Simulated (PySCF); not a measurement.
**29Si chemical shifts**

Non-relativistic Hamiltonian, averaged over atoms made equivalent by symmetry, fast rotation or ring inversion, no solvent model, a single conformation. Shielding tensors at PBE0/pcSseg-1 (GIAO); structure optimised with GFN2-xTB; PySCF.

Shieldings were converted by a linear fit to measured shifts: 29Si: δ = 279.94 − 0.822σ (rms 8.9 ppm, 72 shifts, 25.8 ppm with the 6 outliers that the fit left out vs TMS, solution or neat liquid). A few per cent of atoms miss by over 2 rms, more outside the fitted compound classes.

(1) Give the 29Si shifts of `CC#C[Si@@H](O)SC`, `CO[C@@H](C(C)=O)[Si@@H](F)OC`, `P[SiH2]/N=C/c1ccccn1`.

(2) Match the shifts -15.7, -26.3, -40.7 ppm to `N#CC[C@@H]1C[C@H](C=O)C[SiH2]1`, `FC[SiH2]C=C=S`, `C=C1[SiH2][C@H](F)S1`.

## Answers

(1) 
| compound | environment | δ (ppm) |
| --- | --- | --- |
| CC#C[Si@@H](O)SC | silicon bonded to C, O, S, H | -31.1 |
| CO[C@@H](C(C)=O)[Si@@H](F)OC | silicon bonded to C, F, O, H | -21.7 |
| P[SiH2]/N=C/c1ccccn1 | silicon bonded to N, P, 2 H | -33.3 |

(2) -15.7: C=C1[SiH2][C@H](F)S1 (silicon bonded to 2 C, 2 H, in a 4-membered ring); -26.3: N#CC[C@@H]1C[C@H](C=O)C[SiH2]1 (silicon bonded to 2 C, 2 H, in a 5-membered ring); -40.7: FC[SiH2]C=C=S (silicon bonded to 2 C, 2 H).

Run times: 6 timed runs behind this (PBE0/pcSseg-1 NMR shielding; inputs of 11 to 21 atoms) needed 29 s to 1.8 min of wall time each (median 53 s), on one thread of various Arm Neoverse and Intel Xeon processors. The hosts were shared, so the times are rough.
